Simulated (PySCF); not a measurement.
**Atomic charges by several schemes**

Species: Cu(NH3)(SeMe), CH6CuNSe (singlet state).
Cartesian coordinates in Å at the PBE0-D3(BJ)/def2-SVP level; atoms count from 1:
```
atom  x, y, z in Å
Cu1    0.3177   -0.8150    0.3618
N2     0.3564   -0.8925    2.3297
H3    -0.5750   -0.8087    2.7400
H4     0.9270   -0.1503    2.7378
H5     0.7448   -1.7765    2.6630
Se6    0.2889   -0.7944   -1.8837
C7    -0.3870    1.0290   -2.1770
H8    -1.3939    1.1578   -1.7573
H9    -0.4404    1.1906   -3.2629
H10    0.2861    1.7832   -1.7470
```

Density: PBE0/pcSseg-1 (pcSseg-2 on Cu) (PySCF); schemes: Mulliken, IAO, Hirshfeld and ESP-fitted. Isolated species at its PBE0-D3(BJ)/def2-SVP geometry, gas phase. The calculation is non-relativistic, for selenium too.

Task: What partial charge does each atom carry?

Result: In e; atoms taken as equivalent share a row and are averaged (×n: the atom named and its like, n in all):

```tsv
atom	environment	Mulliken	IAO	Hirshfeld	ESP-fitted
Cu1	copper bonded to N and Se	+0.199	+0.421	+0.136	+0.124
N2	nitrogen bonded to Cu and 3 H	-0.493	-0.694	-0.199	-0.342
H3/H4/H5	hydrogen on N2	+0.223	+0.283	+0.146	+0.219
Se6	selenium bonded to C and Cu	-0.406	-0.477	-0.298	-0.468
C7	carbon bonded to Se and 3 H	-0.357	-0.524	-0.158	-0.359
H8/H9/H10	hydrogen on C7	+0.130	+0.142	+0.027	+0.129
```

Mean size of the charges over all atoms: IAO 0.339 e, Mulliken 0.251 e, ESP-fitted 0.234 e, Hirshfeld 0.131 e. Each set sums to the total charge, 0, to within 0.001 e. The ESP scheme is a least-squares fit of atom-centred charges to the potential on four shells outside the van der Waals surface, with the total charge fixed.

Some averages cover members that differ in this geometry: H8/H9/H10, ESP-fitted +0.106 to +0.175 e.

Lowest charge. The schemes don't all agree: Mulliken N2 (-0.493); IAO N2 (-0.694); Hirshfeld Se6 (-0.298); ESP-fitted Se6 (-0.468).

Highest charge. The schemes don't all agree: Mulliken H3/H4/H5 (+0.223); IAO Cu1 (+0.421); Hirshfeld H3/H4/H5 (+0.146); ESP-fitted H3/H4/H5 (+0.219).

Task: How many electrons does the Hirshfeld scheme count on C7?

Result: Z − q = 6 − (-0.158) = 6.158.

Task: How closely do the schemes follow one another over all atoms?

Result: Correlation coefficient and root-mean-square difference: Mulliken with IAO 0.99, 0.116 e; Mulliken with ESP-fitted 0.98, 0.059 e; Hirshfeld with ESP-fitted 0.97, 0.118 e; Mulliken with Hirshfeld 0.96, 0.138 e; IAO with ESP-fitted 0.95, 0.160 e; IAO with Hirshfeld 0.94, 0.242 e.

Task: Sum the charges by element, for elements with more than one atom.

Result: 
```
element  atoms  Mulliken     IAO  Hirshfeld  ESP-fitted
      H      6    +1.057  +1.274     +0.519      +1.045
```

Run time: the PBE0/pcSseg-1 Cu:pcSseg-2 NMR shielding run behind this (10 atoms in its input) took 89 s on one thread of Intel Xeon at 2.5 GHz, with a peak memory of 1 GiB. The host was shared, so the time is rough.
